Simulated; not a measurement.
Values are calculated unless marked as measured or tabulated.
Code: a radial shooting solver on a logarithmic mesh with Libxc functionals. Model: scalar-relativistic Kohn-Sham, LDA (Slater exchange, VWN5 correlation), spin-unpolarised, spherical densities, finite nucleus; Fermi nuclear charge, rms radius of each element as measured or else 0.836 A^(1/3) + 0.57 fm. Response by self-consistent Sternheimer equations with the Hartree and adiabatic LDA kernel, the relativistic mass of each level held fixed and spin-orbit coupling left out. For heavy and open-shell atoms this level of theory can miss by tens of per cent. Rank Sr, Pb, Se2+, Es, Sc, Th (NIST ground configurations) by static dipole polarisability, largest first.

Answer. Sr 178.3, Th 144.4, Sc 114.2, Es 113.3, Pb 71.10, Se2+ 9.209 bohr^3.

Time and hardware: 6 timed runs behind this took 0.5 to 1.4 s of wall time each (median 0.95 s), on one thread (processor not recorded).
